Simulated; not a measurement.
The numbers below are computed, except where a source is named.
Ts, configuration [Rn] 5f14 6d9 7s2 7p6 (a chosen configuration; the ground configuration is not known).

Level of theory: scalar-relativistic Kohn-Sham, SCAN, spin-polarised, spherical densities, finite nucleus; open shells are filled with parallel spins first (spin-orbit coupling, left out, can overturn this in heavy ions); meta-GGA in the generalised Kohn-Sham scheme; Fermi nuclear charge, rms radius 6.13 fm (estimated from 0.836 A^(1/3) + 0.57 fm) (a radial shooting solver on a logarithmic mesh with Libxc functionals).

Energy parts (eV):
part                       energy
total                 -1439365.95
kinetic                1989572.07
electron-nucleus      -3910681.15
Hartree                 501975.09
exchange-correlation    -20231.96

Orbitals (lengths in bohr, moments of r in powers of bohr; r(max) is where P^2 peaks):
orbital	occ.	eigenvalue (eV)	r(max)
1s up	1	-217484.6	0.004615
1s down	1	-217484.6	0.004615
2s up	1	-45373.44	0.03125
2s down	1	-45373.40	0.03125
2p up	3	-32886.81	0.02995
2p down	3	-32886.75	0.02995
3s up	1	-12329.08	0.09144
3s down	1	-12329.05	0.09144
3p up	3	-9014.005	0.1017
3p down	3	-9013.971	0.1017
3d up	5	-7186.405	0.08484
3d down	5	-7186.353	0.08485
4s up	1	-3627.543	0.2034
4s down	1	-3627.456	0.2034
4p up	3	-2556.702	0.2315
4p down	3	-2556.645	0.2315
4d up	5	-1860.093	0.2349
4d down	5	-1860.023	0.2349
4f up	7	-1239.520	0.1975
4f down	7	-1239.446	0.1975
5s up	1	-997.3774	0.4033
5s down	1	-997.1690	0.4033
5p up	3	-638.3400	0.4684
5p down	3	-638.1878	0.4685
5d up	5	-379.2075	0.5129
5d down	5	-379.0687	0.5129
5f up	7	-145.7935	0.5543
5f down	7	-145.5861	0.5543
6s up	1	-210.0901	0.7853
6s down	1	-209.3480	0.7850
6p up	3	-108.0109	0.9540
6p down	3	-107.0490	0.9529
6d up	5	-35.2516	1.169
6d down	4	-34.6384	1.172
7s up	1	-26.8170	1.661
7s down	1	-26.9284	1.655
7p up	3	-7.4131	2.310
7p down	3	-7.2926	2.309

The highest occupied level is 7p down at -7.293 eV. Summed over all electrons, <r^2> = 98.62 bohr^2, which gives a Langevin (diamagnetic) susceptibility term of -78.1 x 10^-6 cm^3/mol. Spin moment in Bohr magnetons: 1.

The calculation behind this needed 0.38 s of wall time on one thread (processor not recorded).
